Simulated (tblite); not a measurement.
C₈H₉O (doublet state).
SMILES with atom numbers: `[CH3:1][c:2]1[c:3][cH:4][c:5]([CH2:6][OH:7])[cH:8][cH:9]1` (hydrogens: H10, H11, H12 on C1; H13 on C4; H14, H15 on C6; H16 on O7; H17 on C8; H18 on C9)

Structure used (GFN2-xTB), in Å, numbered top down from 1:
```
atom  x, y, z in Å
C1     3.116   -0.521    0.155
C2     1.652   -0.250   -0.007
C3     0.883   -0.828   -0.980
C4    -0.449   -0.629   -1.166
C5    -1.111    0.244   -0.296
C6    -2.597    0.469   -0.420
O7    -3.325   -0.200    0.589
C8    -0.378    0.851    0.715
C9     0.975    0.614    0.861
H10    3.548   -0.858   -0.784
H11    3.638    0.372    0.490
H12    3.268   -1.303    0.900
H13   -0.993   -1.118   -1.963
H14   -2.943    0.153   -1.415
H15   -2.832    1.528   -0.288
H16   -3.110   -1.139    0.553
H17   -0.882    1.520    1.397
H18    1.532    1.101    1.650
```

Method: GFN2-xTB as coded in tblite; computed harmonic values from a numerical Hessian at the method's own geometry, unscaled. Errors from tens to a few hundred cm⁻¹ against measured bands are possible. One conformer, not necessarily the lowest. Open shells enter through the occupations alone, without spin polarisation, and single modes of such species can be off by tens of per cent. The optimisation stopped once no atom felt more than 0.01 eV/Å.

Lowest wavenumbers of the output (negative numbers stand for imaginary wavenumbers):
```
mode    cm-1
  1     -29.6
  2     -23.6
  3      88.6
  4     203.8
  5     258.4
  6     331.9
  7     348.0
  8     374.1
  9     391.8
 10     448.3
```

Question: Is this structure a minimum?

Answer: Not by this Hessian. 2 modes are imaginary beyond 20i (30i and 24i cm⁻¹), so at this level the point lies at or near a saddle of order 2. The curvature is small, so loose convergence or finite differences may be the whole cause.

Question: Which atoms move in the imaginary modes?

Answer: 30i: H12 (hydrogen on carbon) 35 %, H11 (hydrogen on carbon) 32 %, H10 (hydrogen on carbon) 30 %; 24i: O7 (oxygen bonded to C and H) 37 %. These are shares of the mass-weighted motion.

Question: What is the remedy?

Answer: Step along such a mode in both directions, optimise again with tighter thresholds and repeat the frequencies. The zero-point energy of this point (89.7 kcal/mol) counts the 46 real modes alone, and thermal corrections from it aren't those of a minimum.

The GFN2-xTB harmonic vibrations run behind this (18 atoms in its input) needed 0.67 s on one thread of AMD EPYC 7B13, with a peak memory of 0.18 GiB. The host was shared with other jobs.
